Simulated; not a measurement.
The numbers below are computed, except where a source is named.
Species: Cs3+. Configuration: [Kr] 4d10 5s2 5p3 4f1 (not the ground configuration).

Code: a radial shooting solver on a logarithmic mesh with Libxc functionals. Model: Dirac Kohn-Sham, BLYP, spin-unpolarised, spherical densities, point nucleus; open shells fill j = l - 1/2 first.

Energy parts (eV):
| part | energy |
|---|---|
| total | -211922.57 |
| kinetic | 225709.73 |
| electron-nucleus | -513928.79 |
| Hartree | 81537.01 |
| exchange-correlation | -5240.51 |

Orbitals (lengths in bohr, moments of r in powers of bohr; r(max) is where P^2 peaks):
orbital  occ.  eigenvalue (eV)   r(max)      <r>      <r^4>      <r^2>  small-component weight
1s1/2       2        -35805.60  0.01678  0.02611  2.245e-06  0.0009249                4.12e-02
2s1/2       2        -5637.784  0.09502   0.1117  0.0003766    0.01477                8.87e-03
2p1/2       2        -5305.892  0.07268  0.09401  0.0002390    0.01088                8.90e-03
2p3/2       4        -4953.409  0.07766  0.09990  0.0002911    0.01216                8.41e-03
3s1/2       2        -1192.971   0.2727   0.2987    0.01584     0.1021                2.66e-03
3p1/2       2        -1054.329   0.2592   0.2887    0.01495    0.09685                2.60e-03
3p3/2       4        -986.7714   0.2702   0.3005    0.01739     0.1047                2.47e-03
3d3/2       4        -743.1091   0.2185   0.2713    0.01379    0.08705                2.35e-03
3d5/2       6        -728.7582   0.2216   0.2750    0.01445    0.08930                2.31e-03
4s1/2       2        -246.5759   0.6429   0.6952     0.4366     0.5459                7.88e-04
4p1/2       2        -196.8671   0.6567   0.7213     0.5305     0.5926                7.24e-04
4p3/2       4        -183.0985   0.6810   0.7491     0.6168     0.6389                6.82e-04
4d3/2       4        -102.3307   0.7167   0.8323      1.083     0.8067                5.39e-04
4d5/2       6        -100.0530   0.7250   0.8427      1.139     0.8269                5.28e-04
4f5/2       1         -17.1543   0.9611    1.708      38.23      3.894                1.70e-04
4f7/2       0         -17.0388   0.9716    1.726      39.60      3.971                1.67e-04
5s1/2       2         -52.9892    1.525    1.685      14.77      3.184                1.66e-04
5p1/2       2         -40.1129    1.683    1.892      24.21      4.031                1.32e-04
5p3/2       1         -38.1753    1.748    1.964      28.00      4.340                1.24e-04

The highest occupied level is 4f5/2 at -17.154 eV. The density falls to 0.001 e/bohr^3 at r = 3.69 bohr.

Timing: the calculation behind this took 0.25 s of wall time on one thread (processor not recorded).
